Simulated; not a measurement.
An input meant for AlH2(OEt) (C₂H₇AlO) (charge 0, singlet).

```yaml
crystal:
  periodic: [false, false, false]
  atoms:
    - {symbol: Al, position_ang: [0.998650, 1.918161, -1.207217]}
    - {symbol: H, position_ang: [2.312346, 1.664141, -1.254985]}
    - {symbol: H, position_ang: [0.347191, 2.912121, -1.622354]}
    - {symbol: O, position_ang: [0.210019, 0.718342, -0.132927]}
    - {symbol: C, position_ang: [-0.128067, -0.238446, 0.973400]}
    - {symbol: C, position_ang: [-0.730190, -1.471016, 0.260534]}
    - {symbol: H, position_ang: [0.274837, -0.673176, 1.704649]}
    - {symbol: H, position_ang: [-1.011559, 0.334832, 1.612484]}
    - {symbol: H, position_ang: [-1.259627, -2.182006, 0.734864]}
    - {symbol: H, position_ang: [-1.643416, -1.044164, -0.499122]}
    - {symbol: H, position_ang: [0.131699, -1.953144, -0.318402]}
basis:
  gaussian: {orbitals: "6-31++G**"}
magnetization: {spin_polarized: true, initial_magnetization: 0}
hamiltonian: {xc: {name: wB97X}}
scf: {omitted_lower_state_checks: [starts]}
relax: {f_tol: 0.0001, max_steps: 3}
output: {forces: true}
```

```sh
$ dft run in.yaml --threads 2 --pin off --events-out ev --progress --plain --max-ram 31744MiB --backend cpu
```

Shortened log:

```
Functional definition: wB97X
1194 factors; integrals over basis functions are off by at most 3.1e-4 eV
424 factors; integrals over basis functions are off by at most 8.4e-7 eV
mean field evaluation 1: about -10820.8214 eV, gradient 3.8e1 eV
mean field evaluation 2: about -10818.9438 eV, gradient 4.7e1 eV
mean field evaluation 4: about -10827.0716 eV, gradient 1.8e0 eV
mean field evaluation 8: about -10827.1079 eV, gradient 8.0e-2 eV
mean field evaluation 16: about -10827.1080 eV, gradient 1.7e-5 eV
mean field -10827.10799132 eV, -397.8888798038 hartree, gradient 1.7e-5 eV, S^2 0.000000; 0 other end points of the search recorded, 0 dependent functions left out
reference -10827.10791052 eV, -397.8888768342 hartree; 20, 20 occupied and 102, 102 virtual orbitals, 1194 factors
relax step   1: F+E_penalty+E_count = -10827.10799132 eV  Δ(F+E_penalty+E_count) = +0.000e0 eV  max|allowed force component| = 8.987e0 eV/Å  Δτ_max = 0.0000 Å  (29 SCF iters, accepted)
1194 factors; integrals over basis functions are off by at most 4.3e-4 eV
424 factors; integrals over basis functions are off by at most 6.5e-7 eV
mean field -10830.77062369 eV, -398.0234790606 hartree, gradient 1.1e-5 eV, S^2 0.000000; 0 other end points of the search recorded, 0 dependent functions left out
reference -10830.77054428 eV, -398.0234761424 hartree; 20, 20 occupied and 102, 102 virtual orbitals, 1194 factors
relax step   2: F+E_penalty+E_count = -10830.77062369 eV  Δ(F+E_penalty+E_count) = -3.663e0 eV  max|allowed force component| = 3.242e0 eV/Å  Δτ_max = 0.1942 Å  (33 SCF iters, accepted)
1194 factors; integrals over basis functions are off by at most 5.5e-4 eV
424 factors; integrals over basis functions are off by at most 7.2e-7 eV
mean field evaluation 32: about -10831.5174 eV, gradient 9.5e-6 eV
mean field -10831.51735865 eV, -398.0509210644 hartree, gradient 9.5e-6 eV, S^2 0.000000; 0 other end points of the search recorded, 0 dependent functions left out
reference -10831.51727996 eV, -398.0509181725 hartree; 20, 20 occupied and 102, 102 virtual orbitals, 1194 factors
relax step   3: F+E_penalty+E_count = -10831.51735865 eV  Δ(F+E_penalty+E_count) = -7.467e-1 eV  max|allowed force component| = 1.078e0 eV/Å  Δτ_max = 0.1948 Å  (32 SCF iters, accepted)
Error: geometry relaxation did not converge after 3 steps: max|allowed force component| = 1.08e0 eV/Å (threshold 1.0e-4). Raise `relax.max_steps` over both its present limit and 3, loosen `relax.f_tol`, or start from a geometry closer to equilibrium. Where this run's directory can be resumed (`checkpoint.write`), a resume goes on for up to `relax.max_steps` more
```

In this input the relaxation is allowed too few steps for its threshold. The SCF steps converged, but the relaxation ran out of steps.

Timing: the calculation behind this (11 atoms in its input) lasted 25 s of wall time on 2 threads of AMD EPYC 7R13. The host was shared, so the time is rough. The program was a development build.
